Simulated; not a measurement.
Db3+, configuration [Rn] 5f14 6d2.

Method: scalar-relativistic Kohn-Sham, BLYP, spin-polarised, spherical densities, finite nucleus; open shells are filled with parallel spins first (spin-orbit coupling, left out, can overturn this in heavy ions); Fermi nuclear charge, rms radius 5.96 fm (estimated from 0.836 A^(1/3) + 0.57 fm); computed with a radial shooting solver on a logarithmic mesh with Libxc functionals.

Energy parts (hartree):
| part | energy |
|---|---|
| total | -39447.9668 |
| kinetic | 49651.3387 |
| electron-nucleus | -102742.4854 |
| Hartree | 14247.1807 |
| exchange-correlation | -604.0009 |

Orbitals (lengths in bohr, moments of r in powers of bohr; <r^-3> diverges for s and p1/2; r(max) is where P^2 peaks):
orbital  occ.  eigenvalue (hartree)  <r^-3>   <1/r>    r(max)      <r^2>
1s down     1             -5941.180       -   159.7  0.006214  0.0001756
1s up       1             -5941.180       -   159.7  0.006214  0.0001756
2s up       1             -1173.369       -   37.73   0.03880   0.002575
2s down     1             -1173.367       -   37.73   0.03880   0.002575
2p up       3             -919.9352   85380   28.72   0.03476   0.002515
2p down     3             -919.9337   85380   28.72   0.03476   0.002515
3s up       1             -309.1327       -   13.66    0.1112    0.01660
3s down     1             -309.1323       -   13.66    0.1112    0.01660
3p up       3             -240.7692   21850   11.20    0.1176    0.01900
3p down     3             -240.7688   21850   11.20    0.1176    0.01900
3d up       5             -193.3393    2103   10.19   0.09688    0.01606
3d down     5             -193.3384    2103   10.19   0.09688    0.01606
4s up       1             -85.47146       -   5.990    0.2463    0.07468
4s down     1             -85.47023       -   5.990    0.2463    0.07468
4p up       3             -63.27803    6149   5.039    0.2703    0.09125
4p down     3             -63.27692    6149   5.039    0.2703    0.09125
4d up       5             -45.20324   552.7   4.531    0.2727    0.09842
4d down     5             -45.20189   552.7   4.531    0.2727    0.09842
4f up       7             -27.52663   128.8   4.186    0.2315    0.09105
4f down     7             -27.52540   128.8   4.187    0.2315    0.09105
5s up       1             -21.23601       -   2.805    0.4961     0.2969
5s down     1             -21.23296       -   2.805    0.4961     0.2969
5p up       3             -14.00149    1659   2.346    0.5604     0.3898
5p down     3             -13.99894    1658   2.346    0.5604     0.3898
5d up       5              -7.65010   127.4   1.983    0.6208     0.5164
5d down     5              -7.64763   127.5   1.983    0.6208     0.5161
6s up       1              -4.07699       -   1.207     1.022      1.376
6s down     1              -4.05992       -   1.212     1.020      1.367
6p up       3              -2.35108   268.2  0.9241     1.249      2.205
6p down     3              -2.31745   272.9  0.9299     1.244      2.185
5f up       7              -1.85498   18.03   1.465    0.7218     0.9616
5f down     7              -1.84597   18.15   1.471    0.7214     0.9499
6d up       2              -1.02453   10.60  0.6087     1.732      4.859
6d down     0              -0.98054   10.55  0.6055     1.726      4.970

The highest occupied level is 6d up at -27.879 eV. Spin moment in Bohr magnetons: 2. The electron density at the nucleus is 2.137e+07 e/bohr^3 (large components only).

The run behind this needed 0.46 s of wall time on one thread (processor not recorded).
